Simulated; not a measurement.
C2H7NOSi, SMILES `NCC1O[SiH2]1`. The species carries charge 0 and has multiplicity 1.

Cartesian coordinates in Å:
```
N 1.6264 -0.6196 1.1363
C 0.9170 -0.5388 -0.1286
C -0.1003 0.5676 -0.2069
O -1.2219 0.3907 0.7441
Si -1.7958 0.3813 -0.8167
H 0.9527 -0.6909 1.8906
H 2.1546 0.2299 1.2991
H 0.4269 -1.5019 -0.3033
H 1.6431 -0.4062 -0.9372
H 0.3259 1.5695 -0.1181
H -2.2947 -0.9119 -1.3343
H -2.6338 1.5303 -1.2250
```

Question: List the harmonic frequencies (cm⁻¹, unscaled) at PBE0-D4/def2-TZVP. (Estimate.)

Answer: the program gave: 108, 181, 266, 343, 455, 537, 623, 653, 756, 790, 848, 892, 947, 996, 1073, 1108, 1151, 1189, 1317, 1378, 1399, 1463, 1662, 2248, 2265, 3047, 3080, 3098, 3514, 3595.

Question: Is this a minimum?

Answer: Yes, all 30 modes are real.

Question: Give the ideal-gas thermochemistry at 298.15 K and 1 bar (rigid rotor, harmonic oscillator; point group C1, symmetry number 1).

Answer: Zero-point energy 245.1 kJ/mol; H(298) − E = 263.9 kJ/mol; entropy 323.8 J/(mol·K), of which translation 164.9, rotation 109.3, vibration 49.7; G(298) − E = 167.4 kJ/mol.

Wall-clock times of runs on this molecule (12 atoms): PBE0-D4/def2-TZVP relaxation, 12 s; PBE0-D4/def2-TZVP vibrational analysis, 67 s. They ran on 4 threads of AMD EPYC 9R45. The hosts were shared with other jobs. The program was a development build.
